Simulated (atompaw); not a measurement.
# Building the PAW (atompaw) potential for cadmium (PBE, scalar-relativistic).

cadmium (Cd), PAW, made with atompaw 4.2.0.5 (PBE, scalar-relativistic). Core [Ar] 3d10 4s2, reference 4p6 4d10 5s1.75 5p0 (charge +0.25). Waves: 5s (bound); 5s channel at -0.2 Ry; 4p (bound); 5p (bound, empty); 4d (bound); 4d channel at -0.55 Ry. Local part: troulliermartins scheme with l = 3 at 1 Ry, radius 1.75 bohr. Core correction: smooth core density matched at 1.50 bohr. Augmentation charge: sinc compensation charge, radius 1.60 bohr; PAW radius 2.00 bohr; waves and projectors: bloechl.

Q: Does this generation succeed?

A: No. atompaw 4.2.0.5 stopped with "atompaw: The overlap operator has at least one negative eigenvalue!": the overlap operator built from these waves and projectors is not positive definite.

The atompaw run behind this lasted 4.2 s of wall time on one thread (processor not recorded).
